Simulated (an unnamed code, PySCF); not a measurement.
Gas-phase reaction R1 + R2 → P1, each structure at its B3LYP-D3(BJ)/def2-TZVP stationary point, reached from a drawn start (curvature not checked).
R1, C3H9Ga (SMILES [CH3][Ga]([CH3])[CH3]) (charge 0, multiplicity 1):
```xyz
13

Ga    -0.0007    -0.0006    -0.0006
C     -0.2813     1.9654     0.1054
C      1.8282    -0.7545     0.2045
C     -1.5475    -1.2117    -0.3107
H      0.2794     2.4658    -0.6885
H      0.1024     2.3506     1.0536
H     -1.3307     2.2460     0.0160
H      2.5986     0.0158     0.2379
H      2.0540    -1.4419    -0.6140
H      1.8845    -1.3348     1.1297
H     -1.9844    -1.0096    -1.2925
H     -1.2716    -2.2654    -0.2688
H     -2.3308    -1.0254     0.4279
```
P1, C3H11GaO (SMILES O.[CH3][Ga]([CH3])[CH3]) (charge 0, multiplicity 1):
```xyz
16

Ga     0.12911     0.01912    -0.27082
C     -0.11279     1.99866    -0.08673
C      1.96915    -0.73439    -0.37557
C     -1.41806    -1.07198    -0.92428
H      0.06592     2.48992    -1.04688
H      0.59523     2.43021     0.62563
H     -1.12624     2.26504     0.22421
H      2.36743    -0.62332    -1.38770
H      1.97899    -1.79852    -0.13275
H      2.65011    -0.21946     0.30456
H     -1.44632    -1.06732    -2.01714
H     -1.33777    -2.11739    -0.61484
H     -2.37752    -0.67884    -0.57847
O     -0.30841    -0.39708     1.93771
H     -1.10591    -0.93902     1.98393
H     -0.52311     0.44437     2.35925
```
R2: H2O (SMILES O), charge 0, multiplicity 1.

P less R. No zero-point or thermal terms; no spin–orbit coupling. One arrangement of each flexible species, with no search for the lowest. No counterpoise correction.

Frozen-core correlation throughout. In cc and def2 sets filled d and f shells under p-block atoms count as core. CBS(a, b) extrapolates the correlation energy as X⁻³ and adds the Hartree–Fock energy of set b.

The values were computed with the unnamed code (Gaussian basis) for Hartree–Fock, density functionals and correlated methods; PySCF for the D3/D4 terms. All values are computed, each at the level named.

PBE/def2-TZVPPD gives -8.15 kcal/mol for the reaction energy.

Problem. How do the other levels lie against it? Give each less PBE: PBE-D3(BJ)/def2-TZVPPD, r2SCAN/def2-TZVPPD, B3LYP/def2-TZVPPD, wB97M-V/def2-TZVPPD, B2PLYP/def2-TZVPPD, MP2/CBS(aug-cc-pVTZ, aug-cc-pVQZ), MP2/CBS(aug-cc-pVTZ, aug-cc-pVQZ) + ΔCCSD(T)/aug-cc-pVDZ.

Solution. PBE-D3(BJ)/def2-TZVPPD -1.68; r2SCAN/def2-TZVPPD -3.27; B3LYP/def2-TZVPPD 1.07; wB97M-V/def2-TZVPPD -3.09; B2PLYP/def2-TZVPPD -0.90; MP2/CBS(aug-cc-pVTZ, aug-cc-pVQZ) -3.31; MP2/CBS(aug-cc-pVTZ, aug-cc-pVQZ) + ΔCCSD(T)/aug-cc-pVDZ -3.34 kcal/mol. 1 of 7 lie above PBE; the widest gap is to MP2/CBS(aug-cc-pVTZ, aug-cc-pVQZ) + ΔCCSD(T)/aug-cc-pVDZ.

The unnamed code is a first-principles code.
